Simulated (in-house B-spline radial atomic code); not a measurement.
Orbital energies and mean radii along the 71-electron series, configuration 1s2 2s2 2p6 3s2 3p6 3d10 4s2 4p6 4d10 4f14 5s2 5p6 5d3/2(3). The effective charge is n√(-2ε), a non-relativistic measure. Computed with a B-spline radial code for spherical atoms: Dirac-Hartree-Fock, jj configuration that fills j = l - 1/2 first, finite nuclei.

| ion | Z | energy of 5p1/2 (Eh) | mean radius of 5p1/2 (bohr) | energy of 4d5/2 (Eh) | mean radius of 4d5/2 (bohr) | energy of 5d3/2 (Eh) | mean radius of 5d3/2 (bohr) | effective charge of 5p1/2 |
| --- | --- | --- | --- | --- | --- | --- | --- | --- |
| Ta2+ | 73 | -2.6313 | 1.2424 | -9.7436 | 0.52863 | -0.85856 | 1.9492 | 11.47 |
| W3+ | 74 | ? | ? | ? | ? | ? | ? | ? |
| Re4+ | 75 | -4.0848 | 1.1372 | -12.111 | 0.50491 | -1.9397 | 1.575 | 14.291 |
| Os5+ | 76 | -4.9114 | 1.0907 | -13.437 | 0.49363 | -2.5729 | 1.4592 | 15.671 |
| Ir6+ | 77 | -5.7978 | 1.048 | -14.848 | 0.48273 | -3.2616 | 1.366 | 17.026 |
| Pt7+ | 78 | -6.7416 | 1.0087 | -16.339 | 0.47222 | -4.003 | 1.2883 | 18.36 |
| Au8+ | 79 | -7.7414 | 0.9725 | -17.908 | 0.46208 | -4.7953 | 1.2218 | 19.674 |
| Hg9+ | 80 | -8.796 | 0.93893 | -19.552 | 0.45231 | -5.6372 | 1.1638 | 20.971 |
| Tl10+ | 81 | ? | ? | ? | ? | ? | ? | ? |
| Pb11+ | 82 | -11.068 | 0.87861 | -23.058 | 0.43384 | -7.4658 | 1.0665 | 23.524 |
| Bi12+ | 83 | ? | ? | ? | ? | ? | ? | ? |
| Po13+ | 84 | -13.554 | 0.82582 | -26.847 | 0.41668 | -9.4827 | 0.98733 | 26.032 |

Fill in the row of W3+.

energy of 5p1/2 (Eh): -3.3221; mean radius of 5p1/2 (bohr): 1.1878; energy of 4d5/2 (Eh): -10.876; mean radius of 4d5/2 (bohr): 0.51658; energy of 5d3/2 (Eh): -1.366; mean radius of 5d3/2 (bohr): 1.7277; effective charge of 5p1/2: 12.888.

Fill in the row of Tl10+.

energy of 5p1/2 (Eh): -9.9049; mean radius of 5p1/2 (bohr): 0.90772; energy of 4d5/2 (Eh): -21.269; mean radius of 4d5/2 (bohr): 0.4429; energy of 5d3/2 (Eh): -6.5277; mean radius of 5d3/2 (bohr): 1.1125; effective charge of 5p1/2: 22.254.

Fill in the row of Bi12+.

energy of 5p1/2 (Eh): -12.284; mean radius of 5p1/2 (bohr): 0.85137; energy of 4d5/2 (Eh): -24.918; mean radius of 4d5/2 (bohr): 0.4251; energy of 5d3/2 (Eh): -8.451; mean radius of 5d3/2 (bohr): 1.0251; effective charge of 5p1/2: 24.783.

How does the screening of 5p1/2 change?

Z less the effective charge goes from 61.53 at Z = 73 to 57.97 at Z = 84; as the effective charge is taken from the energy by the non-relativistic formula, relativistic binding enters this too.

Timing: 12 timed runs behind this took 1 to 1.6 s of wall time each (median 1.4 s), on one thread (processor not recorded).
